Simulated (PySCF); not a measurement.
Below is a simulated gas-phase Cl 2p photoelectron spectrum of BCl2Me (`CB(Cl)Cl`).

Every computed line was given a Gaussian of 0.5 eV full width at half maximum and an area set by the number of equivalent atoms (split 2:1 within a doublet); the highest printed point is 100. Computed with delta-SCF UKS SCAN, pcX-2 on the ionised atom, pcseg-1 elsewhere, spin-free X2C in PySCF.

binding energy (eV), intensity and a bar:
```
    205.8          0 
    205.9          1 
    206.0          4 #
    206.1         11 ###
    206.2         27 ########
    206.3         53 ################
    206.4         81 ########################
    206.5        100 ##############################
    206.6         99 ##############################
    206.7         78 ########################
    206.8         50 ###############
    206.9         25 ########
    207.0         10 ###
    207.1          3 #
    207.2          1 
    207.3          0 
    207.4          0 
    207.5          0 
    207.6          1 
    207.7          3 #
    207.8          9 ###
    207.9         19 ######
    208.0         33 ##########
    208.1         46 ##############
    208.2         51 ###############
    208.3         46 ##############
    208.4         33 ##########
    208.5         19 ######
    208.6          9 ###
    208.7          3 #
    208.8          1 
    208.9          0
```

**Question.** Count the maxima, the lines and the sites behind this envelope.

**Answer.** The curve has 2 maxima (at 206.5 and 208.2 eV). Under it lie 2 lines from 1 inequivalent chlorine site, drawn as a 2p3/2, 2p1/2 pair.

**Question.** Decompose the envelope and assign each component. Bonds: B1–Cl2, B1–Cl3, B1–C4. Hydrogens: H5, H6, H7 on C4.

**Answer.** 
```json
{"position (eV)": "206.55", "relative area": "1.33", "line": "Cl 2p3/2", "atoms": "Cl2/Cl3", "environment": "chlorine bonded to B"}
{"position (eV)": "208.20", "relative area": "0.67", "line": "Cl 2p1/2", "atoms": "Cl2/Cl3", "environment": "chlorine bonded to B"}
```

Shake-up satellites, vibrational structure and lifetime widths aren't simulated. One atom of each set of topologically equivalent atoms was ionised and stands for the set; in this conformer not all members are related by symmetry, and their own values weren't computed. 2p3/2 and 2p1/2 are the ΔSCF energy of one spin-free 2p hole plus the eigenvalues of a spin–orbit and ligand-field matrix of the shell. 2p1/2 minus 2p3/2 (ligand field included): Cl 1.65 eV. Geometry: PBE0-D3(BJ)/def2-SVP; no solvent, vibrations or thermal averaging.

The PySCF run behind this (7 atoms in its input) needed 11 s (wall time) on one thread (processor not recorded).
